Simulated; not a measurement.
Q: Valence configurations of Ra II (all share [Rn]). Method: scalar-relativistic Kohn-Sham, PBE, spin-unpolarised, spherical densities, finite nucleus; Fermi nuclear charge, rms radius 5.7211 fm; computed with a radial shooting solver on a logarithmic mesh with Libxc functionals. Order these by energy: 5f0.5 7s0.5; 5f1; 7p1; 7s1; 6d1; 7s0.5 7p0.5.

A: From the lowest, in eV above it: 7s1 0.000; 7s0.5 7p0.5 1.525; 6d1 1.626; 5f0.5 7s0.5 2.707; 7p1 3.052; 5f1 5.437. NIST lists [Rn] 7s1 as the ground configuration; this level of theory agrees among the configurations tried. The energies are those of spherical spin-averaged densities, not of single terms.

Timing: 6 timed runs behind this took 0.21 to 0.26 s of wall time each (median 0.23 s), on one thread (processor not recorded).
